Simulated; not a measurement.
GaEt2Br (C₄H₁₀BrGa), relaxed as a singlet with RKS r2SCAN-D4/def2-SVP, starting from the GFN2-xTB geometry. Force threshold 0.02 eV/Å.

Start:

| atom | x (Å) | y (Å) | z (Å) |
| --- | --- | --- | --- |
| Ga1 | -0.059 | 0.027 | 0.156 |
| C2 | -1.281 | 1.110 | -1.131 |
| C3 | -2.747 | 0.692 | -0.997 |
| H4 | -0.930 | 0.963 | -2.159 |
| H5 | -1.176 | 2.180 | -0.911 |
| H6 | -3.384 | 1.309 | -1.631 |
| H7 | -2.883 | -0.352 | -1.290 |
| H8 | -3.094 | 0.799 | 0.034 |
| C9 | 1.968 | -0.437 | 0.106 |
| C10 | 2.429 | -1.084 | 1.413 |
| H11 | 2.537 | 0.480 | -0.091 |
| H12 | 2.155 | -1.111 | -0.739 |
| H13 | 3.487 | -1.344 | 1.363 |
| H14 | 2.285 | -0.407 | 2.258 |
| H15 | 1.866 | -1.999 | 1.617 |
| Br16 | -1.171 | -0.826 | 2.001 |

```csv
step,energy (eV),largest force component (eV/Å),SCF passes
1,-126715.9708,1.189,20
2,-126716.1286,0.525,19
3,-126716.1546,0.111,19
4,-126716.1570,0.054,19
5,-126716.1576,0.020,20
6,-126716.1579,0.008,19
7,-126716.1581,0.014,20
8,-126716.1584,0.044,18
9,-126716.1585,0.045,20
10,-126716.1589,0.031,20
11,-126716.1592,0.031,19
12,-126716.1594,0.043,19
13,-126716.1595,0.040,20
14,-126716.1598,0.021,19
15,-126716.1600,0.019,19
```

Force components are those of the run's own axes.

End:

```xyz
16

Ga   -0.085   -0.068    0.134
C    -1.216    0.923   -1.138
C    -2.725    0.780   -0.949
H    -0.905    0.611   -2.153
H    -0.904    1.982   -1.058
H    -3.284    1.380   -1.687
H    -3.052   -0.266   -1.057
H    -3.042    1.106    0.055
C     1.865   -0.340    0.162
C     2.427   -1.056    1.389
H     2.327    0.656    0.031
H     2.110   -0.891   -0.766
H     3.521   -1.183    1.319
H     2.217   -0.500    2.316
H     1.982   -2.055    1.516
Br   -1.235   -1.078    1.887
```

By distances, no bond broke or formed. The bond that changes most is Ga1–C2, from 2.08 to 1.97 Å (atoms count from 1).

The force fell under the threshold at step 5, but the optimiser went on and released 0.002 eV more. No frequencies were taken in this run, so the end may be a saddle point.

Hardware: 2 threads of AMD EPYC 7R13 on a shared host. Wall time 73 s.
